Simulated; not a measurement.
`BC(=O)N=C` + `CCN[SiH2]Cl` → `BN(CC)[SiH2]Cl` + `C=NC=O`  (ligand exchange at a B–C bond)

Gas-phase electronic energies from the program, PBE0-D4/def2-TZVP geometries. CCSD(T)/CBS adds triple-zeta CCSD(T) − MP2 to the extrapolated MP2 energy (def2 sets, frozen cores). Functionals use def2-TZVPP. One conformer a species, not always the lowest. Close contacts that the SMILES don't draw, and that count in the energies: O···B 1.66 Å in `BC(=O)N=C`.

```tsv
level	ΔE (kcal/mol)
PBE-D4	-25.8
SCS-MP2/def2-QZVPP	-35.0
```

Q: What does CCSD(T)/CBS give? (Best estimate.)

A: the program gave: -33.6 kcal/mol. The listed levels differ from it by 7.8, -1.4 kcal/mol.

Largest T1 diagnostic among the species: 0.018.

The D4 term adds −1.4 kcal/mol with B3LYP and −0.8 kcal/mol with PBE0; it sums over pairs of atoms, weighted by their polarisabilities, and B3LYP, whose exchange is more repulsive, gets the larger term. In def2-TZVPP, CCSD(T) changes the Hartree–Fock value by +4.9 kcal/mol (the triples alone add +0.9 kcal/mol) and MP2 changes it by +5.1 kcal/mol. From PBE to PBE0 (25 % exact exchange), in def2-TZVPP and without D4, ΔE moves by −2.9 kcal/mol.

B3LYP here is the variant with VWN-RPA as its local correlation; programs differ in this.

CCSD(T)/CBS has its own doubt, a few kJ/mol and more with outer-core shells, so smaller differences from it don't rank the levels.

Wall times of runs on species here (7 to 15 atoms): PBE-D4/def2-TZVPP single point (4 runs), 2.4 to 2.7 s each on 2 to 4 threads, plus one NVIDIA H100 GPU for one of the runs; PBE0-D4/def2-TZVP vibrational analysis (3 runs), 96 s to 3 min each on 2 to 4 threads. They ran on various AMD EPYC, Arm Neoverse and Intel Xeon processors. The hosts and some GPUs were shared, and the program was a development build.
